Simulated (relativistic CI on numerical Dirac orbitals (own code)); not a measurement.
Calculated at this level of theory: Dirac-Coulomb-Breit CI, separate exchange-only KLI orbitals for each configuration, QED by a radiative potential, unscaled Slater integrals (own radial code, finite nucleus).

The strongest absorption lines from the ground level of an ion, among the configurations computed and to levels below about 517 eV (vacuum wavelength in Å, gf): 30.414 (4.9), 30.417 (2.4), 30.597 (3), 38.521 (12), 38.656 (23), 38.751 (16), 47.799 (2), 47.814 (2.5).

**Question.** Which ion is it?
A. Og⁴¹⁺
B. Fl³⁷⁺
C. Ds³³⁺
D. Og⁴³⁺

**Answer.** A. Og⁴¹⁺ has 77 electrons and the ground level 5s²5p⁶5d⁹ ²D5/2; the strongest line goes to 5s²5p⁶5d⁸5f ²F°7/2. The pattern of lines fixes the number of electrons, and along that sequence the line energies rise steadily with the charge (about as its square where n changes within one kind of shell, about linearly where n is kept but much faster in heavy ions where fine structure, which grows about as Z⁴, sets the gap, and irregularly where shells cross), which fixes Z. Configurations outside the model, such as inner-shell arrays, can give stronger lines. At this charge energies of transitions that change n are usually good to better than 1 %, and those within a shell (Δn = 0) to a few per cent.

LS names give the leading component of a level, which can be under half, so a name can repeat, a term be missing and a line seem to break the LS rules.

The run behind this needed 4.2 s of wall time on one thread of Intel Xeon Platinum 8375C (Ice Lake). The host was shared, so the time is rough.
